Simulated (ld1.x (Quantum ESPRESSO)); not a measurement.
# Pseudopotential generation for No (Z = 102): TM, PBEsol, non-relativistic.

nobelium (No), norm-conserving Troullier–Martins (Kleinman–Bylander form), made with ld1.x (Quantum ESPRESSO) 7.5 (PBEsol, non-relativistic). Core [Xe] 4f14 5d10, reference 5f14 6s2 6p6 6d0 7s2 7p0. Waves: 6s (bound): rc 2.20 bohr; 6p (bound): rc 1.45 bohr; 5f (bound): rc 1.05 bohr; 6d (bound, empty): rc 2.80 bohr. Local part: the d channel. Core correction: none.

Occupied shells without a wave of their own: 7s. They enter only through the test configuration that unscreens the potential.

(1) Estimate the cutoffs (Ry, on a coarse ladder) from which the occupation-weighted sum of valence levels, in a spherical-Bessel basis at the reference potential, stays within 10 and 1 mRy of its value at 400 Ry.

(2) Does the potential have ghost states?

(3) Which valence shell sets the plane-wave cutoff?

(4) Tests: 5f14 6s2 6p6 6d0 7s1 7p0; 5f14 6s2 6p6 6d0 7s0 7p0; 5f13 6s2 6p6 6d0 7s0 7p0; 5f14 6s2 6p6 6d0 7s1 7p1; 5f14 6s2 6p6 6d0.5 7s1.5 7p0; 5f14 6s2 6p6 6d0 7s0 7p1; 5f14 6s2 6p6 6d0 7s1.5 7p0. Which has the largest error in its energy relative to the reference configuration, and how large is it?

## Answers

(1) 230 Ry and over 300 Ry.

(2) No extra level below or beside the all-electron valence levels (s, p, f, d tested).

(3) 5f: its level needs 230 Ry to come within 1 mRy, against 70 Ry for 6p.

(4) 5f13 6s2 6p6 6d0 7s0 7p0, with +1158 meV (all-electron minus pseudo) on +53.29 eV.

Run time: the run behind this took 4 s of wall time on one thread (processor not recorded).
